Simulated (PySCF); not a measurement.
An unknown is described by computed data only.

Formula: C4H10O2Si2.

* NMR, other nuclei: isotropic shieldings of nuclei other than C and H, by class: -63 (1 O), 144 (1 O), 424 (1 Si), 436 (1 Si) ppm [GIAO PBE0/pcSseg-1]
* 1H NMR: chemical shifts (computed TMS as zero) by class: 8.34 (1 H), 4.33 (3 H), 4.27 (3 H), 4.22 (3 H) ppm [GIAO PBE0/pcSseg-1]
* Rotational structure: rotational constants A, B, C: 1.734, 1.124, 0.696 GHz [GFN2-xTB]
* Dipole: 2.40 D [PBE0/pcSseg-1]
* 13C NMR: chemical shifts (computed TMS as zero) by class: 182.8 (1 C), 177.7 (1 C), 150.2 (1 C), 52.9 (1 C) ppm [GIAO PBE0/pcSseg-1]

Electronic properties: PySCF, gas phase, density fitting. Levels stand in brackets. The structure is a single GFN2-xTB conformer in the gas phase; no vibrational or solvent corrections. GFN2-xTB frequencies show an imaginary mode (44i cm⁻¹), so this geometry is no minimum at that level. NMR classes are plain means over equivalent atoms (diastereotopic ones count apart unless rotation or inversion swaps them), as if these changed places fast.

Task: Propose a structure and show how it fits.

Result: Numbering: `[CH3:1][O:2][C:3](=[O:4])/[C:5]([SiH3:6])=[CH:7]\[SiH3:8]`. Its formula, C4H10O2Si2, gives 2 degrees of unsaturation: 0 rings and 2 π bonds in the structure found. 4 carbons fall into 4 classes; from least to most shielded: alkene CH carbon [C7] (182.8 ppm), ester carbonyl carbon [C3] (177.7 ppm), fully substituted alkene carbon [C5] (150.2 ppm), methoxy carbon [C1] (52.9 ppm). Hydrogen classes from least to most shielded: 1 H on an alkene CH carbon, C7 (8.34 ppm), 3 H on an SiH3 silicon, Si8 (4.33 ppm), 3 H on an SiH3 silicon, Si6 (4.27 ppm), 3 H on a methoxy carbon, C1 (4.22 ppm, a mean of values up to 1.4 ppm apart in this geometry). The other shieldings belong to: -63 ppm, ester carbonyl oxygen [O4]; 144 ppm, ester single-bonded oxygen [O2]; 424 ppm, SiH3 silicon [Si6]; 436 ppm, SiH3 silicon [Si8]. By its constants the optimised geometry is an asymmetric top. Structure: `COC(=O)/C([SiH3])=C\[SiH3]`. Computed isomers that give other values at the same levels: `COC1=C(C)O[SiH2][SiH2]1` (13C chemical shifts (computed TMS as zero) by class: 162.3 (1 C), 141.8 (1 C), 62.1 (1 C), 17.3 (1 C) ppm); `C=C[Si@@H](O)C(=C)O[SiH3]` (13C chemical shifts (computed TMS as zero) by class: 170.0 (1 C), 143.9 (1 C), 141.6 (1 C), 105.0 (1 C) ppm); `O=C([SiH2]O[SiH3])C1CC1` (13C chemical shifts (computed TMS as zero) by class: 252.5 (1 C), 28.0 (1 C), 17.1 (2 C) ppm). The assignments are read from this structure; whether some other isomer fits the data as well wasn't checked.

Shape of the structure used: `[CH3:1][O:2][C:3](=[O:4])/[C:5]([SiH3:6])=[CH:7]\[SiH3:8]`: C1–O2–C3–O4 -1°, O2–C3–C5–Si6 -1°.

Time and hardware: 4 timed runs behind this (PBE0/pcSseg-1 NMR shielding; inputs of 18 atoms) needed 36 to 81 s of wall time each, on one thread of Arm Neoverse N1 or Arm Neoverse V1. The hosts were shared with other jobs.
